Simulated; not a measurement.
Polarisability of the germanium ion Ge3+, [Ar] 3d10 4s1, at imaginary frequency. Method: scalar-relativistic Kohn-Sham, LB94 model potential, spin-polarised, spherical densities, finite nucleus; open shells are filled with parallel spins first; Fermi nuclear charge, rms radius 4.0742 fm; computed with a radial shooting solver on a logarithmic mesh with Libxc functionals. Response by self-consistent Sternheimer equations with the Hartree and adiabatic LDA kernel, the relativistic mass of each level held fixed and spin-orbit coupling left out.

w (hartree),alpha1(iw) (bohr^3),alpha2(iw) (bohr^5)
0.00266,5.143,9.400
0.0143,5.139,9.398
0.0360,5.115,9.387
0.0697,5.037,9.351
0.118,4.851,9.262
0.186,4.485,9.065
0.280,3.891,8.673
0.413,3.112,7.961
0.605,2.302,6.805
0.892,1.616,5.212
1.35,1.103,3.459
2.12,0.7267,1.965
3.59,0.4324,0.9498
6.94,0.1993,0.3616
17.5,0.05083,0.07815

Static values: alpha1 = 5.144 bohr^3 (0.7622 angstrom^3; uncoupled 6.886), alpha2 = 9.400 bohr^5, alpha3 = 37.66 bohr^7. C6 = 12.00, C8 = 140.4, triple-dipole C9 = 40.78 atomic units. One-pole (London) frequency 4 C6 / (3 alpha1^2) = 0.605 hartree, against 1.793 for minus the highest occupied eigenvalue.

Time and hardware: the calculation behind this took 0.62 s on one thread (processor not recorded).
